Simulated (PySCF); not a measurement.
Bonds: Ru1-C2, Ru1-C3, Ru1-C4, Ru1-C5, Ru1-C6, Ru1-C12, Ru1-C14, Ru1-F16, C2-C3, C2-C6, C3-C4, C4-C5, C5-C6, C12-O13, C14-O15. C2 carries H7; C3 carries H8; C4 carries H9; C5 carries H10; C6 carries H11.

Geometry: PBE0-D3(BJ)/def2-SVP; GIAO shifts from PySCF 2.14, gas phase, scalar relativity only through the core potential, averaged over equivalent atoms.

At PBE0/pcSseg-1 (def2-TZVP on Ru) (235 basis functions, 3.6 min wall time on 1 thread of an Intel Xeon, shared host):
```json
{"atoms": "C12/C14", "δ (ppm)": "225.3"}
{"atoms": "C2/C3/C4/C5/C6", "δ (ppm)": "92.4"}
{"atoms": "H7/H8/H9/H10/H11", "δ (ppm)": "5.03"}
{"atoms": "O13/O15", "δ (ppm)": "422.0"}
{"atoms": "F16", "δ (ppm)": "-705.7"}
```

Chemical shifts δ = σref − σ; ¹³C (184.41 ppm) and ¹H (31.27 ppm) against TMS; H2O for ¹⁷O (334.56 ppm); CFCl3 for ¹⁹F (177.25 ppm), all at this level.

Question: Estimate the result of repeating the calculation with B3LYP/pcSseg-1 (def2-TZVP on Ru).

Answer: 
| atoms | δ at B3LYP/pcSseg-1 (def2-TZVP on Ru) | change |
| --- | --- | --- |
| C12/C14 | 224.9 | -0.4 |
| C2/C3/C4/C5/C6 | 93.4 | +1.0 |
| H7/H8/H9/H10/H11 | 4.96 | -0.07 |
| O13/O15 | 422.7 | +0.7 |
| F16 | -693.2 | +12.5 |

Referencing at the same level of theory: TMS for ¹³C (σref 179.24), ¹H (σref 31.38); ¹⁷O (σref 334.04) against H2O; ¹⁹F (σref 171.94) against CFCl3.

The largest change is at F16 (fluorine bonded to Ru). Cost: 235 basis functions, 2.8 min wall time (2.4 min CPU) on 1 thread of an Intel Xeon, shared host.

Ru is described by an effective core potential, so it has no shielding of its own here; spin–orbit effects on the atoms bonded to it, which can be large, are absent, and the values of these neighbours are rough. The averaged C atoms aren't alike in the static structure (σ from 60 to 101 ppm); the average presumes fast exchange among these sites. Unscaled 19F shifts against computed CFCl3 carry errors that often reach 10 to 50 ppm. Unscaled 17O shifts of doubly bonded oxygen tend to come out too high, by tens of ppm or more. Experimental scales use liquid or dissolved standards, which lie at an offset from isolated H2O (liquid H2O: subtract about 36 ppm).
